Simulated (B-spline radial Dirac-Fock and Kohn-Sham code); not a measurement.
**Fm⁶⁺: non-radiative channels of the 3d3/2 vacancy**

System: Fm⁶⁺, 1s2 2s2 2p6 3s2 3p6 3d10 4s2 4p6 4d10 4f14 5s2 5p6 5d10 5f8 6s2 6p6.

Input of the calculation (task.json; shells as n, l, electrons):

```json
{"items": [{
  "Z": 100,
  "q": 6,
  "cfg": [[1, 0, 2], [2, 0, 2], [2, 1, 6], [3, 0, 2], [3, 1, 6], [3, 2, 10], [4, 0, 2], [4, 1, 6], [4, 2, 10], [4, 3, 14], [5, 0, 2], [5, 1, 6], [5, 2, 10], [5, 3, 8], [6, 0, 2], [6, 1, 6]],
  "A": 257,
  "rrms": 5.8852,
  "do": ["binding", "quiet", "decay"],
  "holes": ["K", "L1", "L2", "L3", "M1", "M2", "M3", "M4", "M5", "N1", "N2", "N3", "N4", "N5", "N6", "N7"]
}]}
```

Command: `python xray_run.py task.json out`

The computed values come from an atomic code on a B-spline grid: independent-particle rates on relativistic LDA orbitals of the hole state (multipoles up to L = 3, Coulomb Auger matrix elements, transition energies from Dirac-Fock). Kinetic energies are configuration averages from the vacuum level; the two-hole energies are estimated from single-hole states.

```
transition  kinetic energy (eV)  width (meV)  share (%)
   M4-M5O6                139.5          157        3.7
   M4-N1N4               1577.4          119        2.8
   M4-N2N4               1781.5          107        2.5
   M4-N1N6               2055.2         79.2        1.9
   M4-N3N4               2153.3          197        4.7
   M4-N2N6               2256.1         67.7        1.6
   M4-N4N4               2465.7          187        4.4
   M4-N4N5               2532.1          361        8.6
   M4-N4N6               2948.2          236        5.6
   M4-N4N7               2962.4          274        6.5
   M4-N5N6               3011.8          287        6.8
   M4-N4O4               3407.0         67.2        1.6
   M4-N4O5               3421.6         76.7        1.8
   M4-N6N6               3424.5          286        6.8
   M4-N6N7               3441.3          813       19.3
   M4-N6O7               4046.1         60.4        1.4
```

The listed channels hold 80 % of the non-radiative rate. Summed by principal shells, of 4.22 eV in all: MNN 75.1 %, MNO 18.4 %, MMO 4.1 %, MOO 1.2 %, MNP 0.8 %, MMP 0.3 %.
